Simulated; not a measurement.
`O[SiH2]C[SiH2]O` and `O[SiH2]C[SiH2]F` differ in one atom or group.

PBE0-D4/def2-TZVP geometries, multiplicity 1. Each molecule was computed in one conformer, which needn't be the lowest.

```
                                        property  `O[SiH2]C[SiH2]O`
               HOMO energy (PBE/def2-TZVPP) / eV              -6.79
size of the dipole moment (B3LYP/def2-TZVPP) / D               2.76
              HOMO energy (PBE0/def2-TZVPP) / eV              -8.27
           HOMO–LUMO gap (B3LYP/def2-TZVPP) / eV               7.72
               LUMO energy (PBE/def2-TZVPP) / eV              -0.91
  size of the dipole moment (PBE/def2-TZVPP) / D               2.63
```

Q: Give the same properties after the change, and the shifts. (Estimate.)

A: Computed: 
```json
{"property": "HOMO energy (PBE/def2-TZVPP) / eV", "`O[SiH2]C[SiH2]F`": "-7.06", "shift": "-0.27"}
{"property": "size of the dipole moment (B3LYP/def2-TZVPP) / D", "`O[SiH2]C[SiH2]F`": "2.18", "shift": "-0.58"}
{"property": "HOMO energy (PBE0/def2-TZVPP) / eV", "`O[SiH2]C[SiH2]F`": "-8.49", "shift": "-0.22"}
{"property": "HOMO–LUMO gap (B3LYP/def2-TZVPP) / eV", "`O[SiH2]C[SiH2]F`": "8.00", "shift": "0.28"}
{"property": "LUMO energy (PBE/def2-TZVPP) / eV", "`O[SiH2]C[SiH2]F`": "-0.89", "shift": "0.02"}
{"property": "size of the dipole moment (PBE/def2-TZVPP) / D", "`O[SiH2]C[SiH2]F`": "2.18", "shift": "-0.45"}
```

Dipoles are sizes alone; their direction can turn.

Positive LUMOs are unbound, so they and the gaps depend on the basis.

B3LYP here is the variant with VWN-RPA as its local correlation; programs differ in this.

Wall times of runs on species here (12 to 13 atoms): PBE0-D4/def2-TZVPP single point (2 runs), 3.5 to 12 s each on 2 to 4 threads, plus one NVIDIA H100 GPU for one of the runs; PBE0-D4/def2-TZVP relaxation (2 runs), 42 to 56 s each on 2 to 4 threads, plus one NVIDIA H100 GPU for one of the runs. They ran on AMD EPYC 7R13 or Arm Neoverse V1. The hosts and some GPUs were shared, so the times are rough. The program was a development build.
